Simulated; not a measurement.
The gradient vanishes at this geometry of [diphosphane]+ (point group C2v).

```xyz
6

P     -1.0631     0.0000    -0.3579
P      1.0631     0.0000    -0.3579
H     -1.4583     1.1515     0.3725
H     -1.4583    -1.1515     0.3725
H      1.4583    -1.1515     0.3725
H      1.4583     1.1515     0.3725
```
Charge +1, spin multiplicity 2.

Question: Is this stationary point a minimum or a saddle point for PBE-D3(BJ)/def2-TZVP, unrestricted as run? Give the evidence from the Hessian.

Answer: First-order saddle, 435i cm⁻¹. Modes (cm⁻¹): 435i, 154, 496, 520, 564, 765 (the lowest ones). The lowest imaginary mode moves mainly H4, H3, H6, H5. Stepping along it and relaxing lowers the energy by 1.97 kcal/mol: the bonds are kept (that point against this one: P–P 2.17 against 2.13 Å; sorted bond angles differing by up to 15°; H–P–P–H torsions 19/116° against 0/115°), and the point group is then Cs (first-order saddle, 74i cm⁻¹). Further pushes lead 0.02 kcal/mol lower still, to a minimum (same bonds; C1). The finite-difference Hessian keeps the D3 coordination weights fixed. Another start of this set ends 9.22 kcal/mol lower than the final point (same bonds; that end against this one: sorted bond angles differing by up to 18°; H–P–P–H torsions 74/180° against 1/39/97/136°; C2h). At the final point <S²> = 0.75.
